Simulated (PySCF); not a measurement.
## Mass spectrum arithmetic for In(CNMe)Me3

Species: In(CNMe)Me3 (`C[N+]#[C-]->[In]([CH3])([CH3])[CH3]`).

Calculated from isotope tables alone.

(1) Find the molar and monoisotopic masses of C5H12InN.

(2) What cluster does the molecular ion M+• show when like nominal masses merge?

(3) Resolve the fine structure: one atom at a time replaced by a minor isotope.

(4) Which m/z would the protonated, sodiated and deprotonated molecule have?

(5) Count the protons, neutrons and electrons of the monoisotopic species, and give its exact less its nominal mass.

Results:

(1) For C5H12InN, with standard atomic weights, 1 × 114.818 + 5 × 12.011 + 1 × 14.007 + 12 × 1.008 = 200.976 g/mol. From the most abundant isotopes (115In, 12C, 14N, 1H), 1 × 114.903878 + 5 × 12.000000 + 1 × 14.003074 + 12 × 1.007825 = 201.0009 u.

(2) 
```json
{"nominal mass": "199", "m/z (centroid)": "199.0005", "relative intensity": "4.5"}
{"nominal mass": "200", "m/z (centroid)": "200.0035", "relative intensity": "0.3"}
{"nominal mass": "201", "m/z (centroid)": "201.0003", "relative intensity": "100.0"}
{"nominal mass": "202", "m/z (centroid)": "202.0033", "relative intensity": "5.9"}
{"nominal mass": "203", "m/z (centroid)": "203.0063", "relative intensity": "0.1"}
```

Cut off at 0.1 %. One electron mass, 0.00055 u, is taken off. Abundances used (%; other tables differ somewhat): 113In 4.29, 115In 95.71; 12C 98.93, 13C 1.07; 14N 99.632, 15N 0.368; 1H 99.9885, 2H 0.0115.

(3) Intensity in % of the monoisotopic species:

```tsv
isotope	mass shift (u)	m/z	intensity (%)
113In	-1.99982	199.0005	4.48
15N	+0.99703	201.9973	0.37
13C	+1.00335	202.0037	5.41
2H	+1.00628	202.0066	0.14
```

Species under 0.02 % are left out.

(4) [M+H]+ 202.0081, [M+Na]+ 223.9901, [M−H]− 199.9936, for the monoisotopic species (arithmetic only; whether such ions form is another matter).

(5) 98 protons, 103 neutrons and 98 electrons; 201.0009 − 201 = +0.0009 u.

Time and hardware: the PBE0-D3(BJ)/def2-SVP geometry optimisation behind this (19 atoms in its input) took 2.2 min of wall time on one thread of Arm Neoverse V2, with a peak memory of 0.72 GiB. The host was shared with other jobs.
